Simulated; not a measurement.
Gas-phase electronic energies from the program, PBE0-D4/def2-TZVP geometries. CCSD(T)/CBS is the MP2 limit (def2-TZVPP, def2-QZVPP) plus CCSD(T) − MP2 in def2-TZVPP, frozen cores. This one scheme is used for every species. DFT in def2-TZVPP. For Se outer-core shells are correlated without core-valence functions, which leaves a few kJ/mol of doubt a bond. Scalar relativity is left out up to krypton. One conformer a species, not always the lowest.

Consider the ligand exchange at the Si–C bond: `C[SiH](N)[SeH]` + H–F → `N[SiH](F)[SeH]` + CH₄.

`C[SiH](N)[SeH]`:

```xyz
11

C    -0.932   -0.363   -1.126
Si    0.402   -0.079    0.140
N    -0.332   -0.090    1.685
Se    1.404    1.972   -0.026
H    -1.703    0.407   -1.056
H    -1.400   -1.342   -0.986
H    -0.510   -0.333   -2.133
H     1.499   -1.067   -0.072
H    -1.149   -0.648    1.868
H     0.196    0.098    2.521
H     2.524    1.443   -0.814
```

H–F:

```xyz
2

F     0.034   -0.091    0.450
H    -0.034    0.091   -0.450
```

`N[SiH](F)[SeH]`:

Z-matrix (Å, degrees):
```
Si
F 1 1.597
Se 1 2.261 2 113.9
N 1 1.695 2 105.7 3 119.9
H 1 1.481 2 105.0 3 -114.3
H 3 1.469 1 92.3 2 71.4
H 4 1.005 1 121.5 2 -160.7
H 4 1.007 1 121.9 2 42.1
```

CH₄:

Cartesian coordinates in Å:
```
C 0.000 0.000 0.000
H -1.071 -0.201 -0.032
H 0.422 -0.424 0.911
H 0.168 1.077 -0.012
H 0.480 -0.452 -0.867
```

(1) Is it downhill or uphill in electronic energy at CCSD(T)/CBS, and by how much? (Best estimate.)

(2) What do these levels give: PBE-D4, r2SCAN-D4, ωB97M-V, r2SCAN, MP2/def2-TZVPP, SCS-MP2/def2-TZVPP, CCSD/def2-TZVPP, HF/def2-QZVPP, MP2/def2-QZVPP, SCS-MP2/def2-QZVPP, MP2/CBS(def2), CCSD/CBS(def2)? (An estimate is asked.)

Largest T1 diagnostic among the species: 0.010.

Answers

(1) The program gave: Downhill: ΔE = -1.53 eV.

(2) The calculation gave: PBE-D4 -1.47, r2SCAN-D4 -1.62, ωB97M-V -1.58, r2SCAN -1.63, MP2/def2-TZVPP -1.53, SCS-MP2/def2-TZVPP -1.59, CCSD/def2-TZVPP -1.57, HF/def2-QZVPP -1.80, MP2/def2-QZVPP -1.53, SCS-MP2/def2-QZVPP -1.59, MP2/CBS(def2) -1.52, CCSD/CBS(def2) -1.56 eV.

In def2-TZVPP, CCSD(T) changes the Hartree–Fock value by +0.24 eV (the triples alone add +0.03 eV) and MP2 changes it by +0.25 eV. The D4 term adds +0.08 eV with B3LYP and +0.04 eV with PBE0; it sums over pairs of atoms, weighted by their polarisabilities, and B3LYP, whose exchange is more repulsive, gets the larger term.

B3LYP here is the variant with VWN-RPA as its local correlation; programs differ in this.

Wall times of runs on species here (2 to 11 atoms): B97M-V/def2-TZVPP single point (3 runs), 0.45 to 7.5 s each on 2 to 4 threads; PBE0-D4/def2-TZVPP single point (4 runs), 0.15 to 3.1 s each on 2 to 4 threads; r2SCAN-D4/def2-TZVPP single point (4 runs), 0.5 to 4.3 s each on 2 to 4 threads; CCSD(T)/def2-QZVPP single point (2 runs), 0.75 to 4.8 s each on 2 threads; PBE0-D4/def2-TZVP relaxation (4 runs), 0.76 to 32 s each on 2 to 4 threads; CCSD(T)/def2-TZVPP single point (4 runs), 0.25 s to 2.7 min each on 2 to 4 threads. The processor was Arm Neoverse V2 (where recorded). Some hosts were shared with other jobs. The program was a development build.
